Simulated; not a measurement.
Consider the formal exchange of groups at the Hf–F bond: `C#[C][Hf]([F])([F])[F]` + `C#C` → `C#[C][Hf]([F])([F])[C]#C` + H–F.

Program: an electronic-structure code. Geometries: PBE0-D4/def2-TZVP. ΔE: electronic, gas phase. CCSD(T)/CBS adds triple-zeta CCSD(T) − MP2 to the extrapolated MP2 energy (def2 sets, frozen cores). This one scheme is used for every species. DFT in def2-TZVPP. Elements past krypton have def2 core potentials. For Hf outer-core shells are correlated without core-valence functions, which leaves a few kJ/mol of doubt a bond.

CCSD(T)/CBS gives +34.5 kcal/mol.

Problem. Another level gave +36.6 kcal/mol. Which?
A. CAM-B3LYP/def2-TZVPP
B. SCS-MP2/def2-TZVPP
C. BLYP/def2-TZVPP
D. PBE/def2-TZVPP

Solution. D. PBE 36.6, BLYP 38.5, SCS-MP2/def2-TZVPP 34.3, CAM-B3LYP 39.7 kcal/mol.

Problem. What do rigid-rotor, harmonic-oscillator terms from PBE0-D4/def2-TZVP frequencies (298.15 K, 1 bar) make of the CCSD(T)/CBS value? (An estimate is asked.)

Solution. The program gave: ΔZPE = -1.0 kcal/mol, ΔH = +34.4 kcal/mol, ΔS = 14 J/(mol·K), ΔG = +33.3 kcal/mol.

Largest T1 diagnostic among the species: 0.016.

Leaving LDA and LC-ωPBE aside and taking each functional with its dispersion term where it has one, the values, not all of them listed here, spread over 3.9 kcal/mol, from PBE-QIDH to CAM-B3LYP-D4. In def2-TZVPP, CCSD(T) changes the Hartree–Fock value by −3.4 kcal/mol (the triples alone add −0.7 kcal/mol) and MP2 changes it by −4.1 kcal/mol.

CCSD(T)/CBS has its own doubt, a few kJ/mol and more with outer-core shells, so smaller differences from it don't rank the levels.

Wall times of runs on species here (2 to 9 atoms): PBE0-D4/def2-TZVPP single point (4 runs), 0.15 to 2.7 s each; B3LYP-D4/def2-TZVPP single point (4 runs), 0.25 to 3.9 s each; PBE0-D4/def2-TZVP relaxation (4 runs), 0.76 to 23 s each; CCSD(T)/def2-TZVPP single point (4 runs), 0.25 s to 4.5 min each. They ran on 2 to 8 threads of Arm Neoverse V1 or Arm Neoverse V2 (where recorded). Some hosts were shared with other jobs. The program was a development build.
